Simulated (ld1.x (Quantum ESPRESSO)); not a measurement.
**Building the PAW potential for dysprosium (Dy) (PBE, fully relativistic).**

ld1.x (Quantum ESPRESSO) 7.5 was run on this input:

```
&input
   title='Dy', zed=66., rel=2, dft='PBE', iswitch=3,
   config='[Xe] 4f10 5d0 6s2 6p0', rel_dist='average',
   nld=7, rlderiv=3.80, eminld=-6.0, emaxld=5.0, deld=0.02
 /
 &inputp
   pseudotype=3, lpaw=.true., tm=.true., lloc=-1, rcloc=3.00,
   nlcc=.true., new_core_ps=.true., rcore=1.10,
   which_augfun='BESSEL', rmatch_augfun=1.10,
   file_pseudopw='Dy.UPF', file_wfcaegen='ae.wfc', file_wfcncgen='nc.wfc', file_beta='beta', file_chi='chi', file_wfcusgen='us.wfc'
 /
8
5S  1  0   2.00   0.00  1.90  2.05  0.0
6S  2  0   2.00   0.00  1.90  2.05  0.0
5P  2  1   6.00   0.00  2.20  2.35  0.0
6P  3  1   0.00   0.00  2.20  2.35  0.0
5D  3  2   0.00   0.00  3.10  3.50  0.0
5D  3  2   0.00   0.75  3.10  3.50  0.0
4F  4  3  10.00   0.00  1.45  1.55  0.0
4F  4  3   0.00   4.80  1.45  1.55  0.0
 &test
   configts(1)='4f10 5s2 5p6 5d0 6s2 6p0'
 /
```

Command:

```bash
ld1.x < Dy.in > Dy.out
```

The program printed (shortened: banner, matrices, multipoles, cross overlaps and the repeated all-electron block are left out):

```
Program LD1 v.7.5
 classical turning point too close to mesh           4           3           3
 classical turning point too close to mesh           4           3          -4
 classical turning point too close to mesh           5           2           2
 classical turning point too close to mesh           5           2          -3
     --------------------------- All-electron run ----------------------------

     Dy
     dirac relativistic calculation

     atomic number is 66.00
     dft =PBE   lsd =0 sic =0 latt =0  beta=0.20 tr2=1.0E-14
     Exchange-correlation= PBE
                           (   1   4   3   4   0   0   0)
     mesh =1265 r(mesh) = 100.51885 a.u. xmin = -7.00 dx = 0.01250
     1 Ry =  13.60569312 eV, c = 137.03599908

     n l j   nl                  e(Ry)          e(Ha)          e(eV)
     Spin orbit split results
     1 0 0.5 1S 1( 2.00)     -3939.7314     -1969.8657    -53602.7762
     2 0 0.5 2S 1( 2.00)      -655.6950      -327.8475     -8921.1846
     2 1 0.5 2P 1( 2.00)      -623.5430      -311.7715     -8483.7342
     2 1 1.5 2P 1( 4.00)      -564.7247      -282.3623     -7683.4708
     3 0 0.5 3S 1( 2.00)      -145.9480       -72.9740     -1985.7235
     3 1 0.5 3P 1( 2.00)      -131.9368       -65.9684     -1795.0913
     3 1 1.5 3P 1( 4.00)      -119.7215       -59.8607     -1628.8936
     4 0 0.5 4S 1( 2.00)       -28.8671       -14.4335      -392.7566
     4 1 0.5 4P 1( 2.00)       -23.3420       -11.6710      -317.5838
     4 1 1.5 4P 1( 4.00)       -20.6124       -10.3062      -280.4463
     3 2 1.5 3D 1( 4.00)       -95.6672       -47.8336     -1301.6187
     3 2 2.5 3D 1( 6.00)       -93.0001       -46.5001     -1265.3310
     5 0 0.5 5S 1( 2.00)        -3.5892        -1.7946       -48.8331
     5 1 0.5 5P 1( 2.00)        -2.1068        -1.0534       -28.6649
     5 1 1.5 5P 1( 4.00)        -1.7631        -0.8815       -23.9876
     4 2 1.5 4D 1( 4.00)       -11.5221        -5.7611      -156.7662
     4 2 2.5 4D 1( 6.00)       -11.0279        -5.5139      -150.0421
     4 3 2.5 4F 1( 4.29)        -0.2645        -0.1323        -3.5988
     4 3 3.5 4F 1( 5.71)        -0.2001        -0.1000        -2.7218
     5 2 1.5 5D 1( 0.00)        -0.0948        -0.0474        -1.2895
     5 2 2.5 5D 1( 0.00)        -0.0810        -0.0405        -1.1027
     6 0 0.5 6S 1( 2.00)        -0.2754        -0.1377        -3.7476
     6 1 0.5 6P 1( 0.00)        -0.0966        -0.0483        -1.3140
     6 1 1.5 6P 1( 0.00)        -0.0808        -0.0404        -1.0998
     Averaged results
     1 0     1S 1( 2.00)     -3939.7314     -1969.8657    -53602.7762
     2 0     2S 1( 2.00)      -655.6950      -327.8475     -8921.1846
     2 1     2P 1( 6.00)      -584.3308      -292.1654     -7950.2253
     3 0     3S 1( 2.00)      -145.9480       -72.9740     -1985.7235
     3 1     3P 1( 6.00)      -123.7932       -61.8966     -1684.2928
     4 0     4S 1( 2.00)       -28.8671       -14.4335      -392.7566
     4 1     4P 1( 6.00)       -21.5223       -10.7611      -292.8255
     3 2     3D 1(10.00)       -94.0670       -47.0335     -1279.8461
     5 0     5S 1( 2.00)        -3.5892        -1.7946       -48.8331
     5 1     5P 1( 6.00)        -1.8776        -0.9388       -25.5467
     4 2     4D 1(10.00)       -11.2256        -5.6128      -152.7318
     4 3     4F 1(10.00)        -0.2277        -0.1138        -3.0977
     5 2     5D 1( 0.00)        -0.0865        -0.0433        -1.1774
     6 0     6S 1( 2.00)        -0.2754        -0.1377        -3.7476
     6 1     6P 1( 0.00)        -0.0861        -0.0430        -1.1712

     final scf error:  6.7E-15 reached in  32 iterations

     Etot =  -24336.467778 Ry,  -12168.233889 Ha, -331114.512283 eV

     Ekin =   26700.351667 Ry,   13350.175833 Ha,  363276.791052 eV
     Encl =  -60014.358397 Ry,  -30007.179199 Ha, -816536.943323 eV
     Eh   =    9506.446417 Ry,    4753.223208 Ha,  129341.792639 eV
     Exc  =    -528.907464 Ry,    -264.453732 Ha,   -7196.152651 eV

     normalization and overlap integrals

     s(1S/1S) =  1.000000  <r> =   0.0211  <r2> =    0.0006  r(max) =   0.0134
     s(2S/2S) =  1.000000  <r> =   0.0892  <r2> =    0.0095  r(max) =   0.0760
     s(2P/2P) =  1.000000  <r> =   0.0744  <r2> =    0.0068  r(max) =   0.0577
     s(2P/2P) =  1.000000  <r> =   0.0814  <r2> =    0.0081  r(max) =   0.0638
     s(3S/3S) =  1.000000  <r> =   0.2341  <r2> =    0.0628  r(max) =   0.2145
     s(3P/3P) =  1.000000  <r> =   0.2238  <r2> =    0.0583  r(max) =   0.2040
     s(3P/3P) =  1.000000  <r> =   0.2371  <r2> =    0.0652  r(max) =   0.2145
     s(4S/4S) =  1.000000  <r> =   0.5298  <r2> =    0.3171  r(max) =   0.4955
     s(4P/4P) =  1.000000  <r> =   0.5404  <r2> =    0.3326  r(max) =   0.4955
     s(4P/4P) =  1.000000  <r> =   0.5709  <r2> =    0.3710  r(max) =   0.5275
     s(3D/3D) =  1.000000  <r> =   0.2096  <r2> =    0.0517  r(max) =   0.1712
     s(3D/3D) =  1.000000  <r> =   0.2138  <r2> =    0.0536  r(max) =   0.1734
     s(5S/5S) =  1.000000  <r> =   1.3021  <r2> =    1.9112  r(max) =   1.1593
     s(5P/5P) =  1.000000  <r> =   1.4731  <r2> =    2.4739  r(max) =   1.2653
     s(5P/5P) =  1.000000  <r> =   1.5815  <r2> =    2.8562  r(max) =   1.3470
     s(4D/4D) =  1.000000  <r> =   0.6035  <r2> =    0.4231  r(max) =   0.5275
     s(4D/4D) =  1.000000  <r> =   0.6144  <r2> =    0.4384  r(max) =   0.5408
     s(4F/4F) =  1.000000  <r> =   0.8700  <r2> =    1.0566  r(max) =   0.5341
     s(4F/4F) =  1.000000  <r> =   0.8931  <r2> =    1.1321  r(max) =   0.5408
     s(5D/5D) =  1.000000  <r> =   3.4062  <r2> =   15.0473  r(max) =   2.0603
     s(5D/5D) =  1.000000  <r> =   3.6045  <r2> =   16.9060  r(max) =   2.1659
     s(6S/6S) =  1.000000  <r> =   4.1148  <r2> =   19.3156  r(max) =   3.4828
     s(6P/6P) =  1.000000  <r> =   5.6620  <r2> =   37.1240  r(max) =   4.5853
     s(6P/6P) =  1.000000  <r> =   6.0716  <r2> =   42.6732  r(max) =   4.8810

     ------------------------ End of All-electron run ------------------------

     --------------------- Generating PAW atomic setup --------------------

      Generating local potential from pseudized AE potential:
      Matching radius rcloc =   3.0000

      Local pseudo, rcloc= 3.035 Estimated cut-off energy=     2.63 Ry

      Computing core charge for nlcc:

       r > 1.10 : true rho core
      Core charge pseudized with two Bessel functions
      Integrated core pseudo-charge :  12.11

     Fully relativistic calculation: |psi|^2

     Wfc 5S LC norm =  0.99972018 SC norm =  0.00027981 missing  0.00000000
     Speed at rcutus      0.554 a.u.,  v/c =  0.004040,  (v/c)^2 = -0.00001632

     Wfc 6S LC norm =  0.99997384 SC norm =  0.00002487 missing  0.00000129
     Speed at rcutus      0.347 a.u.,  v/c =  0.002531,  (v/c)^2 =  0.00000640

     Wfc 5P LC norm =  0.99978225 SC norm =  0.00021774 missing  0.00000000
     Speed at rcutus      0.333 a.u.,  v/c =  0.002433,  (v/c)^2 = -0.00000592

     Wfc 5P LC norm =  0.99981024 SC norm =  0.00018973 missing  0.00000003
     Speed at rcutus      0.279 a.u.,  v/c =  0.002037,  (v/c)^2 = -0.00000415

     Wfc 6P LC norm =  0.99998704 SC norm =  0.00001282 missing  0.00000014
     Speed at rcutus      0.199 a.u.,  v/c =  0.001455,  (v/c)^2 =  0.00000212

     Wfc 6P LC norm =  0.99998858 SC norm =  0.00000951 missing  0.00000190
     Speed at rcutus      0.136 a.u.,  v/c =  0.000990,  (v/c)^2 =  0.00000098

     Wfc 5D LC norm =  0.99995291 SC norm =  0.00004705 missing  0.00000004
     Speed at rcutus      0.310 a.u.,  v/c =  0.002263,  (v/c)^2 =  0.00000512

     Wfc 5D LC norm =  0.99995776 SC norm =  0.00004006 missing  0.00000218
     Speed at rcutus      0.316 a.u.,  v/c =  0.002308,  (v/c)^2 =  0.00000533

     Wfc 4F LC norm =  0.99943031 SC norm =  0.00056969 missing  0.00000000
     Speed at rcutus      0.837 a.u.,  v/c =  0.006104,  (v/c)^2 =  0.00003726

     Wfc 4F LC norm =  0.99944548 SC norm =  0.00055447 missing  0.00000005
     Speed at rcutus      0.862 a.u.,  v/c =  0.006289,  (v/c)^2 =  0.00003956
      Wfc-us  5S rcutus= 2.035  Estimated cut-off energy=    13.19 Ry
      Wfc-us  6S rcutus= 2.035  Estimated cut-off energy=    26.34 Ry
      Wfc-us  5P rcutus= 2.364  Estimated cut-off energy=    15.29 Ry
      Wfc-us  5P rcutus= 2.364  Estimated cut-off energy=    15.08 Ry
      Wfc-us  6P rcutus= 2.364  Estimated cut-off energy=    28.28 Ry
      Wfc-us  6P rcutus= 2.364  Estimated cut-off energy=    27.26 Ry
      Wfc-us  5D rcutus= 3.527  Estimated cut-off energy=     9.16 Ry
      Wfc-us  5D rcutus= 3.527  Estimated cut-off energy=     9.13 Ry
      Wfc-us  5D rcutus= 3.527  Estimated cut-off energy=    16.95 Ry
      Wfc-us  5D rcutus= 3.527  Estimated cut-off energy=    16.78 Ry
      Wfc-us  4F rcutus= 1.545  Estimated cut-off energy=    66.85 Ry
      Wfc-us  4F rcutus= 1.545  Estimated cut-off energy=    66.75 Ry
      Wfc-us  4F rcutus= 1.545  Estimated cut-off energy=    61.51 Ry
      Wfc-us  4F rcutus= 1.545  Estimated cut-off energy=    61.40 Ry

     Required augmentation: BESSEL   radius:    1.100000
     Suggested rho cutoff for augmentation: 127.12 Ry

     Estimated PAW energy = -780.065514 Ryd

     ------------------- End of pseudopotential generation -------------------

 classical turning point too close to mesh           4           3           3
 classical turning point too close to mesh           4           3          -4
 classical turning point too close to mesh           5           2           2
 classical turning point too close to mesh           5           2          -3
     Computing logarithmic derivative in   3.77770
     Computing logarithmic derivative in   3.77770
     Computing the partial wave expansion
     R is outside the sphere for l=    0 j= 0.50
     R is outside the sphere for l=    0 j= 0.50
     R is outside the sphere for l=    1 j= 0.50
     R is outside the sphere for l=    1 j= 0.50
     R is outside the sphere for l=    1 j= 1.50
     R is outside the sphere for l=    1 j= 1.50
     R is outside the sphere for l=    2 j= 1.50
     R is outside the sphere for l=    2 j= 1.50
     R is outside the sphere for l=    2 j= 2.50
     R is outside the sphere for l=    2 j= 2.50
     R is outside the sphere for l=    3 j= 2.50
     R is outside the sphere for l=    3 j= 2.50
     R is outside the sphere for l=    3 j= 3.50
     R is outside the sphere for l=    3 j= 3.50

     ---------------------- Testing the pseudopotential ----------------------

     Dy
     dirac relativistic calculation

     atomic number is 66.00   valence charge is 20.00
     dft = SLA  PW   PBX  PBC   lsd =0 sic =0 latt =0  beta=0.20 tr2=1.0E-14
     mesh =1265 r(mesh) = 100.51885 xmin = -7.00 dx = 0.01250

     n l  j  nl             e AE (Ry)       e PS (Ry)    De AE-PS (Ry)
     4 3 2.5 4F   1( 4.29)       -0.26451       -0.26451        0.00000
     4 3 3.5 4F   1( 5.71)       -0.20005       -0.20005        0.00000
     1 0 0.5 5S   1( 2.00)       -3.58917       -3.58917        0.00000
     2 1 0.5 5P   1( 2.00)       -2.10683       -2.10683        0.00000
     2 1 1.5 5P   1( 4.00)       -1.76305       -1.76305        0.00000
     3 2 1.5 5D   1( 0.00)       -0.09478       -0.09478       -0.00000
     3 2 2.5 5D   1( 0.00)       -0.08104       -0.08104        0.00000
     2 0 0.5 6S   1( 2.00)       -0.27545       -0.27545        0.00000
     3 1 0.5 6P   1( 0.00)       -0.09658       -0.09658       -0.00000
     3 1 1.5 6P   1( 0.00)       -0.08083       -0.08083       -0.00000

     eps = 6.0E-15  iter =  3

     Etot =  -24336.467778 Ry,  -12168.233889 Ha, -331114.512283 eV
     Etotps =  -780.065510 Ry,    -390.032755 Ha,  -10613.331940 eV

     Ekin =     565.753105 Ry,     282.876552 Ha,    7697.463126 eV
     Encl =   -1100.371579 Ry,    -550.185790 Ha,  -14971.318028 eV
     Ehrt =     283.460430 Ry,     141.730215 Ha,    3856.675628 eV
     Ecxc =    -528.907466 Ry,    -264.453733 Ha,   -7196.152666 eV
     (Ecc =     -30.740760 Ry,     -15.370380 Ha,    -418.249353 eV)

     ---------------------- End of pseudopotential test ----------------------
```

Generation and configuration tests took about 3.6 s on one core of a shared server CPU.

Transferability test of the new file with ld1.x, input:

```
&input
   title='Dy', zed=66., rel=2, dft='PBE', iswitch=2,
   config='[Xe] 4f10 5d0 6s2 6p0', rel_dist='average'
 /
 &test
   file_pseudo='Dy.UPF', nconf=8,
   configts(1)='4f10 5s2 5p6 5d0 6s2 6p0',
   configts(2)='4f10 5s2 5p6 5d0 6s1 6p0',
   configts(3)='4f10 5s2 5p6 5d0 6s0 6p0',
   configts(4)='4f9 5s2 5p6 5d0 6s0 6p0',
   configts(5)='4f8 5s2 5p6 5d0 6s0 6p0',
   configts(6)='4f11 5s2 5p6 5d0 6s0 6p0',
   configts(7)='4f10 5s2 5p6 5d0 6s1 6p1',
   configts(8)='4f10 5s2 5p6 5d1 6s1 6p0'
 /
```

```bash
ld1.x < Dy.test.in > Dy.test.out
```

Pseudopotential blocks of its output, shortened (energy terms left out; the distinct warnings before each block abridged to one line each):

```
     ---------------------- Testing the pseudopotential ----------------------

     n l  j  nl             e AE (Ry)       e PS (Ry)    De AE-PS (Ry)
     4 3 2.5 4F   1( 4.29)       -0.26451       -0.26451        0.00000
     4 3 3.5 4F   1( 5.71)       -0.20005       -0.20005        0.00000
     1 0 0.5 5S   1( 2.00)       -3.58917       -3.58917        0.00000
     2 1 0.5 5P   1( 2.00)       -2.10683       -2.10683        0.00000
     2 1 1.5 5P   1( 4.00)       -1.76305       -1.76305        0.00000
     3 2 1.5 5D   1( 0.00)       -0.09478       -0.09478       -0.00000
     3 2 2.5 5D   1( 0.00)       -0.08104       -0.08104        0.00000
     2 0 0.5 6S   1( 2.00)       -0.27545       -0.27545        0.00000
     3 1 0.5 6P   1( 0.00)       -0.09658       -0.09658       -0.00000
     3 1 1.5 6P   1( 0.00)       -0.08083       -0.08083       -0.00000

     eps = 6.0E-15  iter =  3

     Etot =  -24336.467778 Ry,  -12168.233889 Ha, -331114.512283 eV
     Etotps =  -780.065510 Ry,    -390.032755 Ha,  -10613.331940 eV

     ---------------------- End of pseudopotential test ----------------------

          ---------------------- Testing the pseudopotential ----------------------

     n l  j  nl             e AE (Ry)       e PS (Ry)    De AE-PS (Ry)
     4 3 2.5 4F   1( 4.29)       -0.73650       -0.73729        0.00080
     4 3 3.5 4F   1( 5.71)       -0.67193       -0.67274        0.00081
     1 0 0.5 5S   1( 2.00)       -4.06612       -4.06637        0.00025
     2 1 0.5 5P   1( 2.00)       -2.58318       -2.58392        0.00073
     2 1 1.5 5P   1( 4.00)       -2.23857       -2.23908        0.00051
     3 2 1.5 5D   1( 0.00)       -0.51617       -0.51686        0.00069
     3 2 2.5 5D   1( 0.00)       -0.49684       -0.49747        0.00063
     2 0 0.5 6S   1( 1.00)       -0.64998       -0.64995       -0.00003
     3 1 0.5 6P   1( 0.00)       -0.41884       -0.41866       -0.00018
     3 1 1.5 6P   1( 0.00)       -0.39073       -0.39064       -0.00009

     eps = 5.1E-15  iter = 13

     Etot =  -24336.009253 Ry,  -12168.004626 Ha, -331108.273729 eV
     Etotps =  -779.607013 Ry,    -389.803506 Ha,  -10607.093771 eV
     dEtot_ae =       0.458525 Ry
     dEtot_ps =       0.458497 Ry,   Delta E=       0.000028 Ry

     ---------------------- End of pseudopotential test ----------------------

          Warning: n=1, l=0 expected 0 nodes, found 1
     Warning: n=4, l=3 expected 0 nodes, found 1
     ---------------------- Testing the pseudopotential ----------------------

     n l  j  nl             e AE (Ry)       e PS (Ry)    De AE-PS (Ry)
     4 3 2.5 4F   1( 4.29)       -1.28986       -1.29182        0.00196
     4 3 3.5 4F   1( 5.71)       -1.22513       -1.22712        0.00199
     1 0 0.5 5S   1( 2.00)       -4.62544       -4.62627        0.00083
     2 1 0.5 5P   1( 2.00)       -3.13976       -3.14170        0.00194
     2 1 1.5 5P   1( 4.00)       -2.79272       -2.79409        0.00137
     3 2 1.5 5D   1( 0.00)       -1.01059       -1.01229        0.00170
     3 2 2.5 5D   1( 0.00)       -0.98639       -0.98797        0.00157
     2 0 0.5 6S   1( 0.00)       -1.06657       -1.06648       -0.00009
     3 1 0.5 6P   1( 0.00)       -0.77645       -0.77570       -0.00076
     3 1 1.5 6P   1( 0.00)       -0.73237       -0.73195       -0.00042

     eps = 2.4E-15  iter = 13

     Etot =  -24335.151682 Ry,  -12167.575841 Ha, -331096.605888 eV
     Etotps =  -778.749483 Ry,    -389.374741 Ha,  -10595.426483 eV
     dEtot_ae =       1.316096 Ry
     dEtot_ps =       1.316027 Ry,   Delta E=       0.000069 Ry

     ---------------------- End of pseudopotential test ----------------------
```

The test run then stopped with an error in new_paw_hamiltonian: “negative rho”.
